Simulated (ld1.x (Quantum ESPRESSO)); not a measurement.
**Nd: PAW pseudisation with PBEsol, fully relativistic reference atom.**

Nd (Z = 60), PAW, made with ld1.x (Quantum ESPRESSO) 7.5 (PBEsol, fully relativistic). Core [Kr], reference 4d10 4f4 5s2 5p6 5d0 6s2 6p0. Waves: 5s (bound): rcut 2.00, rcutus 2.65 bohr; 6s (bound): rcut 2.00, rcutus 2.65 bohr; 5p (bound): rcut 2.30, rcutus 2.75 bohr; 6p (bound, empty): rcut 2.30, rcutus 2.75 bohr; 4d (bound): rcut 0.95, rcutus 1.20 bohr; 5d (bound, empty): rcut 0.95, rcutus 1.20 bohr; 4f (bound): rcut 1.15, rcutus 1.60 bohr; 4f channel at 0.6 Ry: rcut 1.15, rcutus 1.60 bohr. Local part: all-electron potential smoothed inside 1.15 bohr (lloc = -1). Core correction: Bessel-smoothed model core, default radius (core density twice the valence density). Augmentation charge: PSQ, radius 0.80 bohr.

Open shells are filled in proportion to 2j + 1 (rel_dist='average').

All-electron outer shells of the reference configuration (PBEsol, scalar-relativistic, ld1.x):

| shell | level (eV) | outermost node (bohr) | outermost maximum (bohr) |
| --- | --- | --- | --- |
| 4s | -302.50 | 0.31 | 0.57 |
| 4p | -225.70 | 0.32 | 0.59 |
| 4d | -116.57 | 0.29 | 0.62 |
| 5s | -40.49 | 0.72 | 1.32 |
| 5p | -22.10 | 0.77 | 1.50 |
| 6s | -3.52 | 1.77 | 3.78 |
| 5d | -1.93 | 0.88 | 2.24 |
| 4f | -1.79 | – | 0.67 |
| 6p | -1.22 | 2.14 | 5.04 |

Problem. Does this generation succeed?

Solution. No. ld1.x (Quantum ESPRESSO) 7.5 stopped with "find_q: too many iterations": no Bessel wave vectors were found for the pseudised augmentation function at its matching radius.

The run behind this lasted 0.35 s of wall time on one thread (processor not recorded).
